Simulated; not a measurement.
`NC1CCCCC1`, relaxed with RKS PBE-D4/def2-SVP from a rough embedded geometry. The force threshold is 0.03 eV/Å; the program also tests the step.

The species carries charge 0 and has multiplicity 1.

Start:

```xyz
20

N     0.088    1.692    1.358
C     0.413    1.256   -0.026
C     1.474    0.129    0.007
C     0.974   -1.128    0.445
C    -0.251   -1.632   -0.363
C    -1.367   -0.552   -0.382
C    -0.802    0.822   -0.836
H    -0.686    2.401    1.265
H    -0.397    0.896    1.854
H     0.827    2.157   -0.500
H     1.892    0.050   -0.978
H     2.312    0.491    0.663
H     0.633   -1.188    1.513
H     1.704   -1.958    0.395
H    -0.663   -2.562    0.061
H     0.022   -1.809   -1.392
H    -1.810   -0.445    0.609
H    -2.190   -0.867   -1.038
H    -1.604    1.553   -0.772
H    -0.569    0.695   -1.882
```

```csv
step,energy (eV),largest force (eV/Å),largest move (Å)
1,-7908.0331,4.751,0.000
2,-7908.3848,1.978,0.056
3 (rejected),-7908.2995,1.929,0.200
4,-7908.4571,0.305,0.074
5,-7908.4594,0.169,0.048
6,-7908.4633,0.013,0.023
```

End:

```xyz
20

N     0.061    1.659    1.359
C     0.391    1.267   -0.016
C     1.475    0.172    0.002
C     0.930   -1.185    0.474
C    -0.282   -1.627   -0.360
C    -1.373   -0.547   -0.379
C    -0.815    0.796   -0.866
H    -0.683    2.370    1.346
H    -0.342    0.860    1.867
H     0.825    2.168   -0.504
H     1.881    0.059   -1.026
H     2.311    0.507    0.650
H     0.638   -1.122    1.547
H     1.732   -1.952    0.430
H    -0.688   -2.588    0.022
H     0.050   -1.823   -1.405
H    -1.783   -0.422    0.650
H    -2.230   -0.864   -1.009
H    -1.605    1.579   -0.853
H    -0.494    0.695   -1.928
```

Run time 32 s (2 threads of an AMD EPYC 7R13 on a shared host); peak host memory 0.26 GiB.
